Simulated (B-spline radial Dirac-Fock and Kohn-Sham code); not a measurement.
**What relativity does to the binding energies of Fr¹⁶⁺**

System: Fr¹⁶⁺, configuration [Xe] 4f14 5d3.

Both columns are ΔSCF binding energies of the configuration average from a radial B-spline solver: non-relativistic Hartree-Fock with a point nucleus, and Dirac-Fock with a finite nucleus and the Coulomb interaction alone, averaged over the two j levels with weights 2j+1.

```
shell  Hartree-Fock (eV)  Dirac-Fock (eV)  shift (eV)  shift (%)
   1s            90286.7         102067.8   +11781.15     +13.05
   2s            15840.8          19057.8    +3216.97     +20.31
   2p            15279.1          16379.1    +1099.98      +7.20
   3s             4181.7           5002.2     +820.48     +19.62
   3p             3911.3           4225.1     +313.84      +8.02
   3d             3411.8           3386.9      -24.86      -0.73
   4s             1266.1           1484.3     +218.26     +17.24
   4p             1142.9           1222.6      +79.73      +6.98
   4d              915.1            906.9       -8.22      -0.90
   4f              602.5            576.2      -26.35      -4.37
   5s              482.5            537.6      +55.13     +11.43
   5p              430.4            448.9      +18.51      +4.30
   5d              347.8            345.0       -2.82      -0.81
```

Relativity binds 1s, 2s, 2p, 3s, 3p, 4s, 4p, 5s, 5p more strongly, among those listed most of all 2s in relative terms, and 3d, 4d, 4f, 5d more weakly, because the contracted s and p shells screen the nucleus better.

Values without a named source are computed, but for edge energies of neutral atoms, which are taken from tables.
